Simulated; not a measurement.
**Reading a saddle point**

A first-order saddle point of SiNH₅BrCl, closed shell, PBE0-D4/def2-TZVP, with one imaginary mode of 128i cm⁻¹:

```tsv
atom	x (Å)	y (Å)	z (Å)
Si1	-0.7550	0.0676	-0.6335
N2	0.4564	-0.5683	0.5341
H3	-1.5608	1.0612	0.0860
H4	-0.0110	0.5185	-1.8157
Cl5	-1.9591	-1.5054	-1.1658
H6	1.0770	0.4701	0.7372
Br7	1.6057	2.1401	0.6933
H8	1.0806	-1.2746	0.1564
H9	0.0663	-0.9089	1.4079
```

Program: an electronic-structure code. Basis: def2-TZVPP and def2-QZVPP. Cores are frozen in the correlated methods. Filled d shells of the heavier atoms are correlated. The def2 sets are not built for correlating such inner shells, so the correlated values are less sure here. Extrapolation: Hartree–Fock as exp(−7.88 √X), correlation as X^−2.97.

(1) Which contacts change along the imaginary mode, and what lies on either side? (A judgement: the text doesn't fix the answer.)

(2) Which side is lower, and how far does the saddle lie above each? (Judge from chemistry; the value comes from the calculation.)

No T1 diagnostic of these runs exceeds 0.009.

## Answers

(1) By the calculation: The step is SiNH₄Cl ([NH2][SiH2][Cl]) + HBr → SiH₂BrCl ([Cl][SiH2][Br]) + NH₃ (still joined by a long Si–N bond), with the molecules in contact on both sides. Shortening one way: Si1–Br7, N2–H6; lengthening the same way: Si1–N2, H6–Br7.
```json
{"pair": "Si1–Br7", "one side (Å)": "4.15", "saddle (Å)": "3.41", "other side (Å)": "2.45"}
{"pair": "N2–H6", "one side (Å)": "1.82", "saddle (Å)": "1.23", "other side (Å)": "1.02"}
{"pair": "Si1–N2", "one side (Å)": "1.73", "saddle (Å)": "1.80", "other side (Å)": "1.91"}
{"pair": "H6–Br7", "one side (Å)": "1.47", "saddle (Å)": "1.75", "other side (Å)": "2.78"}
```

(2) Computed: The side with Si1–Br7, N2–H6 short is lower by 0.158 eV; the saddle lies 0.343 eV above it and 0.185 eV above the other (CCSD(T) at an estimated basis limit (MP2 extrapolated from triple and quadruple zeta, plus CCSD(T) − MP2 in triple zeta); electronic energies).

Labels in which every atom is bracketed show which atoms are joined, not bond orders.

For scale, one of the runs: CCSD(T)/def2-TZVPP, 233 basis functions, launched by `dft run in.yaml --threads 8 --pin off --events-out ev --progress --plain --max-ram 19148MiB`. The run took 47 s on 8 CPU threads of an Intel Xeon Platinum 8488C (shared host), with 4 GiB of host memory at its peak.
